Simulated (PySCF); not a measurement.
An unknown is described by computed data only.

Elements present: C, Ge, H and Si. Monoisotopic mass: 161.9920 u.

- Dipole: 1.23 D [B3LYP/def2-SVPD]
- NMR, other nuclei: isotropic shieldings of nuclei other than C and H, by class: 421 (1 Si), 1705 (1 Ge) ppm [GIAO KT2/pcSseg-1]
- Rotational structure: rotational constants A, B, C: 2.986, 1.058, 0.913 GHz [PBE0-D3(BJ)/def2-SVP]
- Triplet: lowest triplet excitation (Tamm–Dancoff): 6.25 eV [TDA B3LYP/def2-SVPD]
- XPS: Si2p3/2 106.2, C1s 290.0, C1s 290.4, C1s 290.4 (×2), Si1s 1845.9 eV [ΔSCF SCAN, pcX-2 on the ionised atom, pcseg-1 elsewhere, spin-free X2C, 2p3/2 from a spin–orbit splitting computed afterwards within the 2p shell]
- Polarisability: 108.0 au [B3LYP/def2-SVPD]
- 13C NMR: chemical shifts (computed TMS as zero) by class: 28.4 (2 C), 24.6 (1 C), 19.6 (1 C) ppm [GIAO KT2/pcSseg-1]
- UV, first state: lowest singlet excitation: 6.77 eV (183 nm, f = 0.089) [TDDFT B3LYP/def2-SVPD]

The electronic properties come from PySCF, for the isolated species, density fitting. Levels stand in brackets. Geometry: PBE0-D3(BJ)/def2-SVP, one conformer, isolated molecule. The calculation (core ionisation apart) is non-relativistic and has no spin–orbit coupling, an omission that weighs most on germanium. NMR values are class means; diastereotopic atoms form classes of their own.

Problem. Which formula fits the mass and the elements?

Solution. C4H12GeSi (calculated 161.9920). No other formula that holds each of these elements comes within 0.0003 u with a fitting electron parity and a possible valence count.

Problem. Give a SMILES that accounts for the data.

Solution. Numbering: `[GeH3:1][SiH2:2][CH:3]1[CH2:4][CH2:5][CH2:6]1`. 4 carbons fall into 3 classes; from least to most shielded: four-membered-ring carbon [C4/C6] (28.4 ppm, 2 C), four-membered-ring carbon [C5] (24.6 ppm), ring sp3 carbon bound to silicon [C3] (19.6 ppm). The other shieldings belong to: 421 ppm, SiH2 silicon [Si2]; 1705 ppm, germanium bonded to Si and 3 H [Ge1]. The core levels belong to: Si2p3/2 106.2 eV, SiH2 silicon [Si2]; C1s 290.0 eV, sp3 carbon bound to silicon [C3]; C1s 290.4 eV, four-membered-ring carbon [C5]; C1s 290.4 eV, four-membered-ring carbon [C4/C6]; Si1s 1845.9 eV, SiH2 silicon [Si2]. No core level of Ge was computed. The optimised geometry has point group Cs and is an asymmetric top. Structure: `[SiH2](C1CCC1)[GeH3]`. Computed isomers that give other values at the same levels: `C[C@@H]1C[C@@H]1[SiH2][GeH3]` (13C chemical shifts (computed TMS as zero) by class: 19.0 (1 C), 16.2 (1 C), 13.7 (1 C), 0.9 (1 C) ppm); `C[C@@H]1C[C@H]1[SiH2][GeH3]` (13C chemical shifts (computed TMS as zero) by class: 23.0 (1 C), 16.7 (1 C), 15.1 (1 C), 2.4 (1 C) ppm); `[SiH3][CH2][GeH2][CH]1CC1` (13C chemical shifts (computed TMS as zero) by class: 4.9 (2 C), -2.7 (1 C), -9.2 (1 C) ppm). The assignments are read from this structure; whether some other isomer fits the data as well wasn't checked.

Shape of the structure used: `[GeH3:1][SiH2:2][CH:3]1[CH2:4][CH2:5][CH2:6]1`: Ge1–Si2–C3–C4 -51°.

Timing: 7 timed runs behind this (inputs of 18 atoms) needed 37 s to 5.2 min of wall time each (median 40 s), on one thread of Arm Neoverse V1 or Arm Neoverse V2. For example: KT2/pcSseg-1 NMR shielding (4 runs), 37 to 40 s each; PBE0-D3(BJ)/def2-SVP geometry optimisation, 72 s; TDDFT B3LYP/def2-SVPD, 5.2 min. Each time covers all that its run computed. The hosts were shared with other jobs, which can slow a run.
